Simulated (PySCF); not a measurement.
**Successive ionisation energies of radon**

Calculated with PySCF 2.14, two-component X2C-1e (Gaussian nucleus, no Breit or QED terms), each ion in its own even-tempered basis; GMP2 freezes the deep shells of the larger ions and drops the highest virtual spinors; eV.

```json
{"ion": "Rn⁵²⁺", "configuration": "[Ar] 3d10 4s2 4p4", "GHF (spin-free)": "3122.7", "GHF (screened spin-orbit)": "3072.7", "GMP2 (screened spin-orbit)": "3073.6", "NIST": "3082 ± 4", "kind": "theoretical"}
{"ion": "Rn⁵³⁺", "configuration": "[Ar] 3d10 4s2 4p3", "GHF (spin-free)": "3212.7", "GHF (screened spin-orbit)": "3143.4", "GMP2 (screened spin-orbit)": "3144.3", "NIST": "3149 ± 5", "kind": "theoretical"}
{"ion": "Rn⁵⁴⁺", "configuration": "[Ar] 3d10 4s2 4p2", "GHF (spin-free)": "3276.4", "GHF (screened spin-orbit)": "3422.9", "GMP2 (screened spin-orbit)": "3424.5", "NIST": "3433 ± 5", "kind": "theoretical"}
{"ion": "Rn⁵⁵⁺", "configuration": "[Ar] 3d10 4s2 4p1", "GHF (spin-free)": "3345.8", "GHF (screened spin-orbit)": "3503.1", "GMP2 (screened spin-orbit)": "3503.7", "NIST": "3510 ± 5", "kind": "theoretical"}
{"ion": "Rn⁵⁶⁺", "configuration": "[Ar] 3d10 4s2", "GHF (spin-free)": "3677.4", "GHF (screened spin-orbit)": "3676.5", "GMP2 (screened spin-orbit)": "3679.5", "NIST": "3699 ± 5", "kind": "theoretical"}
{"ion": "Rn⁵⁷⁺", "configuration": "[Ar] 3d10 4s1", "GHF (spin-free)": "3755.4", "GHF (screened spin-orbit)": "3754.5", "GMP2 (screened spin-orbit)": "3755.8", "NIST": "3777 ± 3", "kind": "semi-empirical"}
{"ion": "Rn⁵⁸⁺", "configuration": "[Ar] 3d10", "GHF (spin-free)": "6228.3", "GHF (screened spin-orbit)": "6171.7", "GMP2 (screened spin-orbit)": "6173.0", "NIST": "6169 ± 6", "kind": "theoretical"}
{"ion": "Rn⁵⁹⁺", "configuration": "[Ar] 3d9", "GHF (spin-free)": "6375.4", "GHF (screened spin-orbit)": "6321.2", "GMP2 (screened spin-orbit)": "6322.6", "NIST": "6318 ± 7", "kind": "theoretical"}
{"ion": "Rn⁶⁰⁺", "configuration": "[Ar] 3d8", "GHF (spin-free)": "6533.8", "GHF (screened spin-orbit)": "6479.4", "GMP2 (screened spin-orbit)": "6480.5", "NIST": "6476 ± 10", "kind": "theoretical"}
{"ion": "Rn⁶¹⁺", "configuration": "[Ar] 3d7", "GHF (spin-free)": "6694.1", "GHF (screened spin-orbit)": "6648.5", "GMP2 (screened spin-orbit)": "6648.7", "NIST": "6646 ± 12", "kind": "theoretical"}
{"ion": "Rn⁶²⁺", "configuration": "[Ar] 3d6", "GHF (spin-free)": "6845.6", "GHF (screened spin-orbit)": "6809.9", "GMP2 (screened spin-orbit)": "6809.6", "NIST": "6807 ± 15", "kind": "theoretical"}
{"ion": "Rn⁶³⁺", "configuration": "[Ar] 3d5", "GHF (spin-free)": "7057.2", "GHF (screened spin-orbit)": "6967.4", "GMP2 (screened spin-orbit)": "6967.2", "NIST": "6964 ± 19", "kind": "theoretical"}
```

(1) Where is the largest relative jump?

Results:

(1) From Rn⁵⁷⁺ to Rn⁵⁸⁺: 3755.8 to 6173.0 eV, where the electron removed from [Ar] 3d10 comes from a deeper shell or subshell.
